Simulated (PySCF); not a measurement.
RuCp(CO)2(CN), C8H5NO2Ru (singlet state).
Bonds: Ru1–C2, Ru1–C3, Ru1–C4, Ru1–C5, Ru1–C6, Ru1–C12, Ru1–C14, Ru1–C16, C2–C3, C2–C6, C3–C4, C4–C5, C5–C6, C12–O13, C14–O15, C16–N17. Hydrogens: H7 on C2; H8 on C3; H9 on C4; H10 on C5; H11 on C6.

Method: PBE0-D3(BJ)/def2-SVP geometry optimisation, gas phase, def2 core potentials past Kr (PySCF 2.14.0); density fitting, grid level 1; the optimiser is geomeTRIC in internal coordinates, started from a GFN2-xTB structure with every atom displaced at random (about 0.03 Å).

Step 1: E = -16519.2880 eV
```
atom  x, y, z in Å  |  force x, y, z in eV/Å
Ru1     0.0953    0.0200   -0.6359   -0.772   0.926  -0.634
C2      0.7210   -0.9275    1.2539   -0.516   0.703   0.551
C3     -0.7206   -0.8772    1.2399    0.879  -0.915   0.357
C4     -1.1654    0.4717    1.1914    0.318  -1.119   0.333
C5      0.0085    1.2715    1.2327    0.814   0.663   0.350
C6      1.1665    0.4456    1.2777   -0.362  -0.426   0.188
H7      1.3681   -1.7872    1.4133   -0.178  -0.160  -0.177
H8     -1.3001   -1.7940    1.3348   -0.375   0.155  -0.357
H9     -2.2000    0.7823    1.2968   -0.075   0.172  -0.304
H10     0.0194    2.3491    1.3796    0.022   0.152  -0.370
H11     2.2019    0.7509    1.4327   -0.082   0.194  -0.248
C12     1.5818   -0.1675   -1.7828   -1.126  -0.049   0.776
O13     2.4712   -0.2720   -2.4781    0.828  -0.073  -0.565
C14    -0.6981    1.2868   -1.7840    0.829  -0.767   0.361
O15    -1.1560    2.0563   -2.4794   -0.502   0.637  -0.435
C16    -0.9143   -1.3673   -1.6711    0.293  -0.278   0.213
N17    -1.5076   -2.2420   -2.1614    0.004   0.186  -0.039
```

Step 2: E = -16519.4410 eV
```
atom  x, y, z in Å  |  force x, y, z in eV/Å
Ru1     0.0813    0.0318   -0.6237   -0.278   0.429  -0.474
C2      0.7039   -0.9230    1.2828    0.303   0.183   0.373
C3     -0.7158   -0.9111    1.2543    0.238  -0.077   0.269
C4     -1.1400    0.4480    1.2111    0.148  -0.280   0.183
C5      0.0249    1.2964    1.2394    0.097  -0.542   0.236
C6      1.1615    0.4447    1.2895   -0.074  -0.130   0.149
H7      1.3387   -1.7939    1.4147    0.022  -0.130  -0.154
H8     -1.3271   -1.8223    1.2893   -0.031   0.414  -0.203
H9     -2.1686    0.7653    1.2733   -0.377   0.211  -0.203
H10     0.0371    2.3823    1.3234   -0.046  -0.005  -0.212
H11     2.2006    0.7582    1.4012   -0.061   0.027  -0.167
C12     1.5558   -0.1544   -1.7748    0.035  -0.183   0.042
O13     2.4593   -0.2537   -2.4693   -0.153   0.032   0.143
C14    -0.6798    1.2834   -1.7804    0.026   0.022  -0.102
O15    -1.1578    2.0619   -2.4652   -0.037   0.052   0.002
C16    -0.9039   -1.3752   -1.6492    0.161  -0.135   0.125
N17    -1.4988   -2.2389   -2.1561    0.027   0.113  -0.009
```

Step 3: E = -16519.5013 eV
```
atom  x, y, z in Å  |  force x, y, z in eV/Å
Ru1     0.0714    0.0404   -0.6136   -0.041   0.187  -0.258
C2      0.7166   -0.9264    1.3061    0.210  -0.024   0.123
C3     -0.7004   -0.9132    1.2715   -0.271  -0.004   0.095
C4     -1.1436    0.4396    1.2205    0.096   0.078   0.161
C5      0.0320    1.2828    1.2477   -0.230  -0.256   0.144
C6      1.1689    0.4369    1.3013   -0.027   0.035   0.053
H7      1.3455   -1.8096    1.3994   -0.002  -0.013  -0.098
H8     -1.3389   -1.8010    1.2533    0.063   0.165  -0.052
H9     -2.1840    0.7755    1.2317    0.174  -0.052  -0.085
H10     0.0407    2.3710    1.2794   -0.011   0.007  -0.081
H11     2.2062    0.7634    1.3676   -0.010   0.003  -0.061
C12     1.5372   -0.1582   -1.7570    0.466  -0.127  -0.275
O13     2.4493   -0.2605   -2.4446   -0.400   0.023   0.317
C14    -0.6850    1.2917   -1.7743   -0.231   0.285  -0.179
O15    -1.1779    2.0782   -2.4451    0.182  -0.240   0.184
C16    -0.8871   -1.3784   -1.6300    0.036  -0.055   0.039
N17    -1.4793   -2.2327   -2.1535   -0.006  -0.013  -0.028
```

Step 4: E = -16519.5146 eV
```
atom  x, y, z in Å  |  force x, y, z in eV/Å
Ru1     0.0660    0.0456   -0.6112    0.000   0.071  -0.127
C2      0.7216   -0.9276    1.3109   -0.023  -0.017  -0.001
C3     -0.7004   -0.9121    1.2799   -0.084   0.029   0.006
C4     -1.1421    0.4374    1.2322    0.242   0.081   0.099
C5      0.0300    1.2787    1.2572   -0.168  -0.083   0.058
C6      1.1689    0.4372    1.3042    0.022   0.020   0.016
H7      1.3488   -1.8149    1.3769    0.002   0.015  -0.048
H8     -1.3492   -1.7859    1.2383    0.032  -0.023   0.007
H9     -2.1737    0.7773    1.2233   -0.085  -0.001  -0.025
H10     0.0347    2.3675    1.2670    0.006   0.001  -0.019
H11     2.2046    0.7708    1.3468    0.014  -0.008  -0.010
C12     1.5343   -0.1644   -1.7485    0.256  -0.045  -0.147
O13     2.4493   -0.2772   -2.4271   -0.207  -0.009   0.172
C14    -0.6931    1.3003   -1.7699   -0.112   0.110  -0.059
O15    -1.1846    2.0886   -2.4372    0.098  -0.115   0.077
C16    -0.8790   -1.3838   -1.6258    0.002  -0.001   0.011
N17    -1.4647   -2.2381   -2.1568    0.004  -0.025  -0.011
```

Question: Estimate the geometry and energy of step 5. (The exact step hangs on the optimiser's Hessian estimate; all steps are aligned on step 4, rigid shifts and turns removed.)

Answer: E = -16519.5184 eV, largest force 0.091 eV/Å
```
atom  x, y, z in Å  |  force x, y, z in eV/Å
Ru1     0.0626    0.0500   -0.6122   -0.018   0.033  -0.027
C2      0.7217   -0.9261    1.3056   -0.056  -0.011  -0.020
C3     -0.7018   -0.9103    1.2829    0.020   0.016  -0.028
C4     -1.1409    0.4386    1.2429   -0.008   0.084   0.036
C5      0.0270    1.2786    1.2648   -0.038   0.004   0.005
C6      1.1681    0.4392    1.3023    0.030   0.007   0.001
H7      1.3492   -1.8139    1.3537    0.009   0.007  -0.015
H8     -1.3502   -1.7826    1.2362    0.003  -0.061   0.016
H9     -2.1756    0.7790    1.2302    0.024  -0.034  -0.003
H10     0.0305    2.3675    1.2690    0.007   0.000   0.003
H11     2.2039    0.7741    1.3345    0.006  -0.010   0.008
C12     1.5352   -0.1688   -1.7439   -0.004  -0.002   0.023
O13     2.4523   -0.2955   -2.4132    0.008  -0.027   0.013
C14    -0.6981    1.3057   -1.7690    0.013  -0.038   0.015
O15    -1.1836    2.0938   -2.4380   -0.005   0.028  -0.031
C16    -0.8753   -1.3857   -1.6263   -0.005   0.014   0.000
N17    -1.4534   -2.2442   -2.1593    0.015  -0.010   0.005
```

The energy changes by -0.0039 eV. The first-order estimate −F·Δx gives -0.0065 eV and the mean of the old and new forces, exact on a quadratic surface, -0.0040 eV. The step makes an angle of 76° with the force vector and moves no atom by more than 0.023 Å.

The cost below is that of the whole optimisation. Hardware: one thread, Arm Neoverse V1 (aarch64), no GPU, on a shared host. Cost: 9.0 min, 1.1 GiB resident at most.
